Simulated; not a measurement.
The program was given this input:
Input:
```yaml
crystal:
  periodic: [false, false, false]
  atoms:
    - {symbol: C, position_ang: [-0.00000000, -0.00000000, -0.17146200]}
    - {symbol: H, position_ang: [0.00000000, 0.00000000, 1.02877202]}
basis:
  gaussian:
    orbitals: cc-pVTZ
total_charge: 1
magnetization: {spin_polarized: false}
correlation: {method: ccsd_t}
```

Estimate the MP2 correlation energy that the program with CCSD(T)/cc-pVTZ returns for this input.

-0.0856 Eh

Give the T1 diagnostic at the level CCSD(T)/cc-pVTZ.

0.011
